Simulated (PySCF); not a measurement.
Choosing a molecule for a target property.

Species are written as SMILES; each is one conformer at its optimised geometry, gas phase, non-relativistic unless stated. Electronic properties by PySCF.

Dipoles, sizes and rotational constants follow the conformer. The torsions of the flexible species, by atom-mapped SMILES:
- `[Cl:1][CH2:2][SiH2:3][C:4]1([Cl:5])[CH2:6][CH2:7]1`: Cl1–C2–Si3–C4 -68°, C2–Si3–C4–Cl5 -64°
- `[CH3:1][CH2:2][CH:3]([NH2:4])[CH2:5][CH3:6]`: C1–C2–C3–N4 -63°, C2–C3–C5–C6 -175°, H–N4–C3–C2 62°, H–N4–C3–C2 -57°
- `[NH2:1][Si@H:2]([SiH3:3])[CH2:4][CH2:5][F:6]`: N1–Si2–C4–C5 -72°, Si2–C4–C5–F6 60°, H–N1–Si2–Si3 -57°, H–N1–Si2–Si3 162°
- `[OH:1][CH:2]1[CH2:3][O:4][CH2:5]1`: H–O1–C2–C3 49°
- `[CH2:1]=[CH:2][SiH2:3][C@@H:4]([Cl:5])[CH2:6][Cl:7]`: C1–C2–Si3–C4 -107°, C2–Si3–C4–Cl5 -72°, Si3–C4–C6–Cl7 57°
- `[CH3:1][CH2:2][C@H:3]([CH2:4][Cl:5])[SiH2:6][F:7]`: C1–C2–C3–C4 -71°, C2–C3–C4–Cl5 -74°, C2–C3–Si6–F7 -77°

Question: Wanted: dipole moment above 1.4 D (PBE0/def2-SVPD) and static isotropic polarisability below 90 au (PBE0/def2-SVPD), at GFN2-xTB geometries. Which candidate meets both?
A. `ClC[SiH2]C1(Cl)CC1`
B. `CCC(N)CC`
C. `CC[C@H](CCl)[SiH2]F`
D. `C=C[SiH2][C@@H](Cl)CCl`
E. `OC1COC1`
F. `N[Si@H]([SiH3])CCF`

Answer: C. Computed values:
```
               species  dipole moment  static isotropic polarisability
               OC1COC1         0.42 D                          43.5 au
C=C[SiH2][C@@H](Cl)CCl         0.67 D                         101.8 au
    N[Si@H]([SiH3])CCF         0.82 D                          90.9 au
              CCC(N)CC         1.30 D                          71.9 au
    ClC[SiH2]C1(Cl)CC1         1.52 D                          98.1 au
   CC[C@H](CCl)[SiH2]F         1.96 D                          86.6 au
```

Question: Wanted: smallest rotational constant between 0.83 GHz and 0.9 GHz (GFN2-xTB) and lowest singlet excitation above 6 eV (TDDFT PBE0/def2-SVPD), at GFN2-xTB geometries. Which candidate meets both?
A. `C=C[SiH2][C@@H](Cl)CCl`
B. `OC1COC1`
C. `N[Si@H]([SiH3])CCF`
D. `CCC(N)CC`
E. `ClC[SiH2]C1(Cl)CC1`

Answer: E. Computed values:
```csv
species,smallest rotational constant,lowest singlet excitation
C=C[SiH2][C@@H](Cl)CCl,0.796 GHz,6.34 eV
ClC[SiH2]C1(Cl)CC1,0.858 GHz,6.59 eV
N[Si@H]([SiH3])CCF,0.935 GHz,5.85 eV
CCC(N)CC,1.653 GHz,6.23 eV
OC1COC1,3.725 GHz,6.87 eV
```

Question: Wanted: electronic spatial extent ⟨r²⟩ about the centre of nuclear charge below 1000 bohr² (PBE0/def2-SVPD) and HOMO–LUMO gap below 7.7 eV (PBE0/def2-SVPD), at GFN2-xTB geometries. Which candidate meets both?
A. `OC1COC1`
B. `CC[C@H](CCl)[SiH2]F`
C. `ClC[SiH2]C1(Cl)CC1`
D. `N[Si@H]([SiH3])CCF`
E. `CCC(N)CC`

Answer: E. Computed values:
| species | electronic spatial extent ⟨r²⟩ about the centre of nuclear charge | HOMO–LUMO gap |
| --- | --- | --- |
| OC1COC1 | 371 bohr² | 8.05 eV |
| CCC(N)CC | 814 bohr² | 7.47 eV |
| N[Si@H]([SiH3])CCF | 1245 bohr² | 7.24 eV |
| CC[C@H](CCl)[SiH2]F | 1366 bohr² | 8.53 eV |
| ClC[SiH2]C1(Cl)CC1 | 1471 bohr² | 7.94 eV |

Timing: 6 timed runs behind this (TDDFT PBE0/def2-SVPD; inputs of 11 to 19 atoms) took 14 to 97 s of wall time each (median 68 s), on one thread of various AMD EPYC and Arm Neoverse processors (where recorded). Some hosts were shared, so the times are rough.
